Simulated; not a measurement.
Reactions of C$_{2}$H$_{9}$GaSi, SMILES `[SiH3]C[CH2][GaH2]`.

Program: an electronic-structure code. Geometries: PBE0-D4/def2-TZVP. ΔE: electronic, gas phase. CCSD(T)/CBS adds triple-zeta CCSD(T) − MP2 to the extrapolated MP2 energy (def2 sets, frozen cores). This one scheme is used for every species, atoms too. For atomizations the MP2-based limit and the directly extrapolated one differ by several kJ/mol either way, and by 10 to 25 for some Ge, Se and Sn compounds, so smaller differences from it don't rank the levels. DFT in def2-TZVPP. B3LYP here is the variant with VWN-RPA as its local correlation; programs differ in this. No spin–orbit coupling; open shells (•) take unrestricted orbitals. Spin–orbit coupling would lower the free atoms: a little for C, Si; clearly for Ga. Bonds to Br, Ga, Ge are less sure, by a few kJ/mol each and by 10 to 20 or more in all where they break to atoms, as the def2 sets lack core-valence functions. Scalar relativity is left out up to krypton. Each species was taken in one conformer, which may not be the lowest. Close contacts that the SMILES don't draw, and that count in the energies: Ga···O 2.21 Å in `OC[CH2][GaH2]`; Ga···S 2.62 Å in `S[CH2][GaH2]`.

| reaction | PBE-D4 (kcal/mol) | B3LYP-D4 (kcal/mol) |
| --- | --- | --- |
| `[SiH3]C[CH2][GaH2]` + HCl → `[Cl][GaH2]` + `CC[SiH3]` | -33.1 | -35.9 |
| `[SiH3]C[CH2][GaH2]` + H₂O → `OC[CH2][GaH2]` + SiH₄ | 12.1 | 10.3 |
| `[SiH3]C[CH2][GaH2]` + `N=CO` → `O/C=[N]/[GaH2]` + `CC[SiH3]` | -11.8 | -14.1 |
| `[SiH3]C[CH2][GaH2]` + `NCF` → `FCNC[SiH3]` + `[CH3][GaH2]` | 7.2 | 5.6 |
| `[SiH3]C[CH2][GaH2]` + `N#CO` → `N#C[O][GaH2]` + `CC[SiH3]` | -26.7 | -30.4 |
| `[SiH3]C[CH2][GaH2]` + HBr → `[GaH3]` + `[SiH3]CCBr` | 8.8 | 7.2 |
| `[SiH3]C[CH2][GaH2]` + H₂S → `S[CH2][GaH2]` + `C[SiH3]` | -4.2 | -3.5 |
| `[SiH3]C[CH2][GaH2]` → 2 C• + Ga• + 9 H• + Si• | 1002.6 | 999.3 |
| `[SiH3]C[CH2][GaH2]` + `[F][GeH3]` → `[GaH2][GeH3]` + `FCC[SiH3]` | 16.7 | 17.0 |
| `[SiH3]C[CH2][GaH2]` + `C[SiH]1CN1` → `C[Si@H]1N[C@@H]1[GaH2]` + `CC[SiH3]` | -3.8 | -4.7 |

Give the CCSD(T)/CBS values in the same order. (Best estimate.)

The calculation gave: -33.4, 12.4, -11.7, 7.3, -27.4, 9.6, -3.1, 1004.8, 20.0, -4.2 kcal/mol.

Largest T1 diagnostic: 0.016, for `O/C=[N]/[GaH2]`.

Wall times of runs on species here (2 to 13 atoms): PBE-D4/def2-TZVPP single point (25 runs), 0.2 to 3.9 s each on 2 to 4 threads, plus one NVIDIA H100 GPU for one of the runs; B3LYP-D4/def2-TZVPP single point (25 runs), 0.25 to 8 s each on 2 to 4 threads, plus one NVIDIA H100 GPU for one of the runs; PBE0-D4/def2-TZVP relaxation (25 runs), 0.6 to 65 s each on 2 to 4 threads, plus one NVIDIA H100 GPU for one of the runs; PBE0-D4/def2-TZVP vibrational analysis (24 runs), 0.8 s to 6.8 min each on 2 to 4 threads. They ran on various AMD EPYC, Arm Neoverse and Intel Xeon processors (where recorded). Some hosts and some GPUs were shared, so the times are rough. The program was a development build.
